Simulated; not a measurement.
CH9N3Si can be A, `C[Si](N)(N)N`, or B, `NC[SiH](N)N`.

Calculated with an electronic-structure code (gas phase, PBE0-D4/def2-TZVP geometries, no zero-point term in ΔE). CCSD(T)/CBS is the MP2 limit (def2-TZVPP, def2-QZVPP) plus CCSD(T) − MP2 in def2-TZVPP, frozen cores. Functionals use def2-TZVPP. One conformer a species, not always the lowest.

(1) Which isomer does CCSD(T)/CBS put lower? Give the gap. (Estimate.)

(2) Give E(B) − E(A) in kcal/mol with MP2/def2-TZVPP, CCSD/def2-TZVPP, PBE0-D4, ωB97M-V, LDA (SPW92), r2SCAN-D4, CCSD(T)/def2-TZVPP. (Best estimate.)

(3) Does the order hold for the free energy at 298.15 K (harmonic terms from PBE0-D4)? (Estimate.)

Largest T1 diagnostic: 0.010.

## Answers

(1) The program gave: A, by 40.6 kcal/mol.

(2) Computed: MP2/def2-TZVPP 41.7, CCSD/def2-TZVPP 40.3, PBE0-D4 38.9, ωB97M-V 40.3, LDA (SPW92) 38.2, r2SCAN-D4 40.6, CCSD(T)/def2-TZVPP 40.1. None reverses the order clearly.

(3) Computed: Yes: G(B) − G(A) = +40.2 kcal/mol, for one conformer each.

From PBE to PBE0 (25 % exact exchange), in def2-TZVPP and without D4, E(B) − E(A) moves by +1.5 kcal/mol. Leaving LDA and LC-ωPBE aside and taking each functional with its dispersion term where it has one, the values, not all of them listed here, spread over 3.9 kcal/mol, from revPBE-D4 to r2SCAN0-D4. LDA lies +0.9 kcal/mol from PBE without D4.

Wall times of runs on species here (14 atoms): revPBE-D4/def2-TZVPP single point (2 runs), 2.3 to 2.5 s each; r2SCAN-D4/def2-TZVPP single point (2 runs), 3.9 to 5.5 s each; wB97M-V/def2-TZVPP single point (2 runs), 10 to 13 s each; CCSD(T)/def2-TZVPP single point (2 runs), 2.7 to 4.8 min each. They ran on 4 threads of Arm Neoverse V1 or Intel Xeon at 2.8 GHz. The hosts were shared with other jobs. The program was a development build.
